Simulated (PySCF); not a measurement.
cis-PdH2(SMe2)2, C4H14PdS2 (singlet state).
SMILES: `[H][Pd]([H])(<-[S](C)C)<-[S](C)C`

The closed-shell ground state was solved at several levels (PySCF, density fitting, gas phase). Geometry: PBE0-D3(BJ)/def2-SVP; no solvent, vibrations or thermal averaging. Atoms past krypton carry effective core potentials; spin–orbit coupling is left out.

| level | basis functions | total energy (Eh) | HOMO (eV) | LUMO (eV) | gap (eV) | dipole (D) |
| --- | --- | --- | --- | --- | --- | --- |
| CAM-B3LYP/def2-SVPD | 280 | -1084.6385 | -7.01 | 0.73 | 7.74 | 4.51 |
| PBE0/pcSseg-1 (def2-TZVP on Pd) | 226 | -1084.6021 | -5.63 | 0.13 | 5.76 | 4.44 |

Task: Estimate the row for KT2/pcSseg-1 (def2-TZVP on Pd), a basis of 226 functions; the other rows only guide the guess.

Result: Total energy -1094.8828 Eh, HOMO -4.52 eV, LUMO -0.79 eV, gap 3.73 eV, dipole 4.24 D.

Task: Over all these levels, which gives the widest orbital gap and which the narrowest?

Result: CAM-B3LYP/def2-SVPD (range-separated hybrid) has the widest, 7.74 eV, and KT2/pcSseg-1 (def2-TZVP on Pd) (GGA) the narrowest, 3.73 eV. Functional and basis both differ between the two, so the spread mixes both effects.

Task: How far do the dipole and the HOMO energy spread over the levels?

Result: The dipole runs from 4.24 to 4.51 D (mean 4.40 D) and the HOMO from -7.01 to -4.52 eV.

Wall-clock times with 21 atoms in the input: PBE0/pcSseg-1 Pd:def2-TZVP NMR shielding, 1.7 min; KT2/pcSseg-1 Pd:def2-TZVP NMR shielding, 1.7 min; TDDFT CAM-B3LYP/def2-SVPD, 4.2 min. They ran on one thread (processor not recorded). This isn't a like-for-like benchmark.
